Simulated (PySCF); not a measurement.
Field gradients from PBE0/pcSseg-1 densities (PySCF, non-relativistic) at GFN2-xTB geometries, isolated species, one conformer each; χzz is the principal value of largest magnitude, with Q(14N) = 0.02044 b, Q(17O) = −0.0256 b. Where η is near 1, a small change in the tensor can flip the sign of χzz. GFN2-xTB bond lengths can be off by several hundredths of an ångström, more for odd bonds, and the gradients follow them. With so small a basis the couplings can be 20 % off.

Question: Rank these 14N sites by the size of the quadrupole coupling, smallest first.
A. N5 (pyrrole-type nitrogen) in `[CH3:1][S:2][c:3]1[cH:4][n:5]([CH:6]([CH3:7])[CH3:8])[n:9][n:10]1`
B. N4 (C=N nitrogen) in `[N:1]#[C:2][C:3]1=[N:4][Si@@H:5]([NH:6][CH:7]=[O:8])[CH2:9]1`
C. The aniline-type nitrogen of `C=C[C@@H](C)Nc1ccoc1`
D. N4 (pyrrole-type nitrogen) in `[CH:1]#[C:2][CH2:3][n:4]1[n:5][cH:6][cH:7][c:8]1[F:9]`
E. The nitrile nitrogen of `C[C@@H](S)[C@H]1C[C@@H]1C#N`
F. N5 (pyridine-type nitrogen) in `[CH3:1][CH2:2][n:3]1[n:4][n:5][c:6]([S:7][CH3:8])[c:9]1[CH3:10]`

Answer: A (2.613 MHz), D (3.983 MHz), E (4.548 MHz), F (4.931 MHz), B (5.450 MHz), C (5.833 MHz).

Question: Rank these 17O sites by the size of the quadrupole coupling, smallest first.
A. The ether oxygen of `COC[SiH2][SiH2]C(Cl)Cl`
B. The amide oxygen of `N#CC1=N[Si@@H](NC=O)C1`
C. The silyl ether oxygen of `CO[Si@@H](Cl)C1=C(Cl)CC1`
D. The silyl ether oxygen of `C=CO[Si@@](Cl)(C=C)CCl`
E. The aryl ether oxygen of `COc1cccc(CN)c1`
F. The carbonyl oxygen of `N#C[Si]1(C=O)[SiH2]C[SiH2]1`

Answer: B (8.609 MHz), D (9.554 MHz), C (10.45 MHz), E (11.65 MHz), A (12.14 MHz), F (12.99 MHz).

All sites together:

| nucleus | site | Vzz (au) | η | χzz (MHz) |
| --- | --- | --- | --- | --- |
| 14N | N4 (C=N nitrogen) in [N:1]#[C:2][C:3]1=[N:4][Si@@H:5]([NH:6][CH:7]=[O:8])[CH2:9]1 | -1.135 | 0.80 | -5.450 |
| 14N | the aniline-type nitrogen of C=C[C@@H](C)Nc1ccoc1 | -1.214 | 0.09 | -5.833 |
| 14N | the nitrile nitrogen of C[C@@H](S)[C@H]1C[C@@H]1C#N | -0.947 | 0.17 | -4.548 |
| 14N | N5 (pyridine-type nitrogen) in [CH3:1][CH2:2][n:3]1[n:4][n:5][c:6]([S:7][CH3:8])[c:9]1[CH3:10] | -1.027 | 0.22 | -4.931 |
| 14N | N5 (pyrrole-type nitrogen) in [CH3:1][S:2][c:3]1[cH:4][n:5]([CH:6]([CH3:7])[CH3:8])[n:9][n:10]1 | -0.544 | 0.45 | -2.613 |
| 14N | N4 (pyrrole-type nitrogen) in [CH:1]#[C:2][CH2:3][n:4]1[n:5][cH:6][cH:7][c:8]1[F:9] | -0.829 | 0.17 | -3.983 |
| 17O | the silyl ether oxygen of CO[Si@@H](Cl)C1=C(Cl)CC1 | 1.737 | 0.38 | -10.45 |
| 17O | the carbonyl oxygen of N#C[Si]1(C=O)[SiH2]C[SiH2]1 | -2.160 | 0.65 | 12.99 |
| 17O | the amide oxygen of N#CC1=N[Si@@H](NC=O)C1 | -1.431 | 0.04 | 8.609 |
| 17O | the silyl ether oxygen of C=CO[Si@@](Cl)(C=C)CCl | 1.588 | 0.12 | -9.554 |
| 17O | the ether oxygen of COC[SiH2][SiH2]C(Cl)Cl | -2.019 | 0.94 | 12.14 |
| 17O | the aryl ether oxygen of COc1cccc(CN)c1 | 1.937 | 0.70 | -11.65 |

Cost: 11 timed runs behind this (PBE0/pcSseg-1 NMR shielding; inputs of 14 to 21 atoms) needed 20 s to 2.1 min of wall time each (median 57 s), on one thread of various Arm Neoverse and Intel Xeon processors (where recorded). Some hosts were shared with other jobs.
